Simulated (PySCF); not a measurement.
Which level of theory gave which numbers?

Compound: TiCpH3, C₅H₈Ti (singlet state).
Structure used (PBE0-D3(BJ)/def2-SVP), in Å, numbered top down from 1:
```xyz
14
C5H8Ti angstrom
Ti    -0.0464   -0.0012   -1.3038
C     -1.1768   -0.0845    0.7240
C     -0.4311    1.1192    0.7096
C      0.9394    0.7703    0.6524
C      1.0385   -0.6429    0.6503
C     -0.2721   -1.1740    0.7001
H     -2.2638   -0.1624    0.7087
H     -0.8413    2.1265    0.7216
H      1.7770    1.4633    0.5813
H      1.9626   -1.2151    0.5873
H     -0.5428   -2.2277    0.6975
H      1.5613   -0.0356   -1.8716
H     -0.8437    1.4350   -1.7537
H     -0.8802   -1.4147   -1.7603
```

The closed-shell ground state was solved 3 times with PySCF (density fitting, gas phase), always in the pcSseg-1 (pcSseg-2 on Ti) basis (198 functions), with these functionals: B3LYP, PBE and PBE0.

| row | total energy (Eh) | HOMO (eV) | LUMO (eV) | dipole (D) |
| --- | --- | --- | --- | --- |
| P | -1044.7653 | -7.59 | -2.30 | 1.76 |
| Q | -1044.2700 | -6.52 | -3.18 | 1.69 |
| R | -1044.2977 | -7.81 | -2.02 | 1.69 |

**Question.** Which functional belongs to which row?

**Answer.** P = B3LYP, Q = PBE, R = PBE0. By rising HOMO–LUMO gap: PBE (GGA) 3.34 eV; B3LYP (global hybrid, 20 % exact exchange) 5.29 eV; PBE0 (global hybrid, 25 % exact exchange) 5.79 eV. Total energies of different functionals aren't bounds to one another; each is stationary for its own functional.

Wall-clock times with 14 atoms in the input: B3LYP/pcSseg-1 Ti:pcSseg-2 NMR shielding, 54 s; PBE0/pcSseg-1 Ti:pcSseg-2 NMR shielding, 85 s; PBE/pcSseg-1 Ti:pcSseg-2 NMR shielding, 1.8 min. They ran on one thread of AMD EPYC. The times give a sense of scale, and aren't a controlled comparison. The hosts were shared with other jobs.
